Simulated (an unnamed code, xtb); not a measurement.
One start, two levels: C2H9NSi2 (intended: SMILES N[C@@H]1C[SiH2][SiH2]1), unrefined distance-geometry conformer 5.

```xyz
14

N     -1.6543    -1.2105    -0.0495
C     -0.6659    -0.2415    -0.4510
C      0.7181    -0.8169    -0.3222
Si     1.5130     0.8590    -0.4044
Si    -0.3329     1.0787     0.8002
H     -2.4536    -0.6877     0.3595
H     -1.2343    -1.8534     0.6654
H     -0.8366     0.1892    -1.4448
H      0.9370    -1.2795     0.6574
H      0.9606    -1.4160    -1.2116
H      2.7540     1.0109     0.3431
H      1.4802     1.4273    -1.7447
H     -0.1260     0.6125     2.1647
H     -1.0593     2.3280     0.6374
```
Charge 0, spin multiplicity 1.

With GFN2-xTB (xtb 6.7.1) the first stationary point (minimum) lies 27.3 kcal/mol below the start; the intended bonds are there; point group C1.

Question: What does PBE0/def2-TZVP, restricted in the unnamed code give from the same start?

Answer: The same connectivity: the first stationary point (minimum) lies 22.5 kcal/mol below the start; the intended bonds are there; point group C1.
Bonds (Å): N1–C2 1.454, N1–H6 1.013, N1–H7 1.013, C2–C3 1.547, C2–Si5 1.937, C2–H8 1.097, C3–Si4 1.906, C3–H9 1.097, C3–H10 1.092, Si4–Si5 2.322, Si4–H11 1.487, Si4–H12 1.489, Si5–H13 1.493, Si5–H14 1.490; angles (°): C2–N1–H6 111.1, C2–N1–H7 110.5, H6–N1–H7 106.9, N1–C2–C3 113.0, N1–C2–Si5 124.6, N1–C2–H8 107.3, C3–C2–Si5 97.3, C3–C2–H8 107.3, Si5–C2–H8 105.9, C2–C3–Si4 99.3, C2–C3–H9 109.2, C2–C3–H10 113.6, Si4–C3–H9 107.1, Si4–C3–H10 119.6 (the first ones only). PBE0: Another start of this set ends 1.08 kcal/mol lower at this level (same bonds; that end against this one: another conformation, C–C–N–H torsions 58/62° against 69/172°; C1). Bonds are judged by distance (1.2 times the sum of covalent radii, 1.32 for bridging hydrogen, 1.5 where pieces are held stiffly; atoms across a flat four-ring of two O, N, S or halogen bridges, and doubly bridged s-block atoms, are not joined).
